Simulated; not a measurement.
A set of 12 reactions (redistribution), with CCSD(T)/CBS values in kJ/mol:

```
                                                                                                                                                   reaction      ΔE
                                                                              `[F][Ga]([F])[I]` + `C=[CH][AlH][OH]` → `C=[CH][Ga]([F])[F]` + `[OH][AlH][I]`   -45.6
                                                                                                       `C=C[NH][InH2]` + `B[Se]C` → `C[Se][InH2]` + `BNC=C`  -135.2
                                                                        `[F][Ti]([F])([F])[Cl]` + `[SH][Ge][Br]` → `[F][Ti]([F])([SH])[Cl]` + `[F][Ge][Br]`    54.1
                                                                            `FB(F)O[SiH3]` + `C#[C][Ga]([Cl])[Cl]` → `C#CB(F)F` + `[SiH3][O][Ga]([Cl])[Cl]`    59.6
                                                                        `F[Si]1([SiH3])[O][GeH2]1` + `OB(O)[TeH]` → `F[SiH]1[O][GeH2]1` + `OB(O)[Te][SiH3]`   -63.9
                                                                         `C=N[SiH2]N` + `[OH][Sn]([Cl])([Cl])[Br]` → `C=N[SiH](N)O` + `[Cl][SnH]([Cl])[Br]`   -94.0
                                                                                          `FB(Cl)Cl` + `C=C[SiH2][SiH2]O` → `O[SiH2]B(F)Cl` + `C=C[SiH2]Cl`   -10.0
`[F][Ti]([F])([F])[Cl]` + `CC1=CC(C(F)(F)F)=[O+][Ti-]([Cl])([Cl])([Cl])[O]1` → `CC1=CC(C(F)(F)F)=[O+][Ti-]([F])([F])([Cl])[O]1` + `[F][Ti]([Cl])([Cl])[Cl]`   -10.9
                                                                    `[SiH3]BS[SiH3]` + `[SiH3]C[O][AlH][SiH3]` → `[SiH3]BOC[SiH3]` + `[SiH3][AlH][S][SiH3]`   -33.8
                                                                                          `CB(S)O[SiH3]` + `C[SiH2]C(N)F` → `CB(N)O[SiH3]` + `C[SiH2]C(F)S`   -41.7
                                                                          `C[N](C)[In]([OH])[F]` + `[F][GaH][SH]` → `C[N](C)[In]([F])[SH]` + `[OH][GaH][F]`   -32.1
                                                            `[F][W]([F])([F])(=[S])[Cl]` + `C#C[SiH](F)Cl` → `[F][W]([F])([F])([F])=[S]` + `C#C[SiH](Cl)Cl`    32.3
```

Isolated molecules relaxed with PBE0-D4/def2-TZVP; ΔE leaves out vibrations. CCSD(T)/CBS is the MP2 limit (def2-TZVPP, def2-QZVPP) plus CCSD(T) − MP2 in def2-TZVPP, frozen cores. This one scheme is used for every species. Functionals use def2-TZVPP. B3LYP here is the variant with VWN-RPA as its local correlation; programs differ in this. Elements past krypton have def2 core potentials. For Br, Ga, Ge, I, In, Se, Sn, Te, Ti, W outer-core shells are correlated without core-valence functions, which leaves a few kJ/mol of doubt a bond. Scalar relativity is left out up to krypton. Each species was taken in one conformer, which may not be the lowest.

(1) Give the mean, mean absolute and largest difference (level minus CCSD(T)/CBS, kJ/mol) for: PBE0-D4, ωB97M-V, B2PLYP, PBE, r2SCAN, B3LYP, HF/def2-TZVPP, MP2/def2-TZVPP, CCSD/def2-TZVPP, HF/def2-QZVPP, MP2/def2-QZVPP, SCS-MP2/def2-QZVPP, HF/CBS(def2), CCSD/CBS(def2). (Estimate.)

The largest T1 diagnostic in the set is 0.025, for `[F][Ti]([F])([SH])[Cl]` (customary mark 0.02).

CCSD(T)/CBS is a level of theory with its own doubt, and the functionals carry their triple-zeta basis error, so these figures describe this set and don't rank the functionals.

## Answers

(1) The calculation gave: 
```tsv
level	mean	mean absolute	largest
PBE0-D4	1.0	5.2	9.6
ωB97M-V	-1.5	3.3	-9.9
B2PLYP	0.5	2.6	6.2
PBE	2.8	6.4	13.0
r2SCAN	1.0	4.3	-8.6
B3LYP	0.4	4.6	-11.5
HF/def2-TZVPP	-3.0	8.1	-24.5
MP2/def2-TZVPP	0.8	3.8	9.7
CCSD/def2-TZVPP	0.6	3.4	8.6
HF/def2-QZVPP	-3.1	7.9	-23.8
MP2/def2-QZVPP	0.0	3.5	-11.0
SCS-MP2/def2-QZVPP	-0.2	2.7	-6.8
HF/CBS(def2)	-3.1	7.9	-23.6
CCSD/CBS(def2)	-0.7	1.9	5.0
```

Wall times of runs on species here (3 to 18 atoms): PBE0-D4/def2-TZVPP single point (47 runs), 0.9 to 23 s each on 2 to 11 threads, plus one NVIDIA H100 GPU for 4 of the runs; B97M-V/def2-TZVPP single point (39 runs), 2.6 to 33 s each on 2 to 11 threads, plus one NVIDIA H100 GPU for 2 of the runs; MP2/def2-QZVPP single point (43 runs), 4 to 85 s each on 2 to 11 threads, plus one NVIDIA H100 GPU for 4 of the runs; CCSD(T)/def2-QZVPP single point (4 runs), 17 to 33 s each on 2 to 4 threads, plus one NVIDIA H100 GPU for 3 of the runs; CCSD(T)/def2-TZVPP single point (47 runs), 3.9 s to 18 min each on 2 to 11 threads, plus one NVIDIA H100 GPU for 6 of the runs; PBE0-D4/def2-TZVP vibrational analysis (37 runs), 12 s to 7.5 min each on 2 to 4 threads, plus one NVIDIA H100 GPU for one of the runs. They ran on various AMD EPYC, Arm Neoverse and Intel Xeon processors (where recorded). Some hosts and some GPUs were shared with other jobs. The program was a development build.
